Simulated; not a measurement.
`[CH3][Zn][CH2]S` + H₂ → `S[CH2][ZnH]` + CH₄  (hydrogenolysis of a Zn–C bond)

Calculated with an electronic-structure code (gas phase, PBE0-D4/def2-TZVP geometries, no zero-point term in ΔE). CCSD(T)/CBS is the MP2 limit (def2-TZVPP, def2-QZVPP) plus CCSD(T) − MP2 in def2-TZVPP, frozen cores. This one scheme is used for every species. DFT in def2-TZVPP. B3LYP here is the variant with VWN-RPA as its local correlation; programs differ in this. Scalar relativity is left out up to krypton. One conformer a species, not always the lowest.

```csv
level,ΔE (kJ/mol),difference from CCSD(T)/CBS
r2SCAN-D4,-38.8,-3.9
PBE0-D4,-41.3,-6.4
B3LYP-D4,-43.2,-8.3
ωB97M-V,-41.2,-6.3
B2PLYP,-42.1,-7.2
r2SCAN,-39.7,-4.8
HF/def2-TZVPP,-67.3,-32.4
CCSD/def2-TZVPP,-43.9,-9.0
CCSD(T)/def2-TZVPP,-39.0,-4.1
MP2/def2-QZVPP,-28.0,6.9
CCSD(T)/CBS,-34.9,0
```

Largest T1 diagnostic among the species: 0.014.

The D4 term adds +4.1 kJ/mol with B3LYP and +2.3 kJ/mol with PBE0; it sums over pairs of atoms, weighted by their polarisabilities, and B3LYP, whose exchange is more repulsive, gets the larger term. In def2-TZVPP, CCSD(T) changes the Hartree–Fock value by +28.3 kJ/mol (the triples alone add +4.9 kJ/mol) and MP2 by +36.8 kJ/mol.

Wall-clock times of runs on species here (2 to 10 atoms): CCSD(T)/def2-TZVPP single point (2 runs), 0.1 to 0.55 s each on 2 threads; PBE0-D4/def2-TZVP relaxation (4 runs), 0.15 to 29 s each on 2 to 4 threads. They ran on AMD EPYC 7B13 or Arm Neoverse V1 (where recorded). Some hosts were shared, and the program was a development build.
